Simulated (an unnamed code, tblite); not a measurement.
Removing an electron: Cu(CO)F (CuCOF). The state is a singlet with charge 0. Geometry: B3LYP-D4/def2-TZVP. The unnamed code, gas phase; energy differences of separate SCF runs; the oxidised species was run as a doublet alone.

```xyz
4

Cu    0.1178    0.0311    0.7273
C    -0.1681   -0.0431   -1.0371
O    -0.3472   -0.0899   -2.1493
F     0.3975    0.1019    2.4590
```

The xTB rows come from tblite. Correlated methods freeze 12 core orbitals.

| level | −HOMO (eV) | vertical IE (eV) | −LUMO (eV) | HOMO–LUMO gap (eV) |
| --- | --- | --- | --- | --- |
| GFN1-xTB | 11.36 | 14.67 | 9.26 | 2.10 |
| GFN2-xTB | 11.06 | 15.09 | 9.01 | 2.05 |
| HF/def2-TZVPP | – | 7.79 | – | – |
| PBE-D4/def2-TZVP | 6.99 | 10.82 | 3.40 | 3.59 |
| r2SCAN-D4/def2-TZVP | 7.12 | 10.72 | 3.26 | 3.86 |
| PBE0-D4/def2-TZVP | 8.40 | 10.60 | 2.48 | 5.92 |
| MP2/def2-TZVPP | – | 11.97 | – | – |
| CCSD/def2-TZVPP | – | 10.24 | – | – |
| CCSD(T)/def2-TZVPP | – | 10.59 | – | – |

  Raw xTB energy differences between charge states are shifted by several eV; the methods need an empirical correction for them.

Hardware: 12 runs behind this (inputs of 4 atoms), on 1 to 4 threads of Intel Xeon Platinum 8259CL. The unnamed code was a development build.
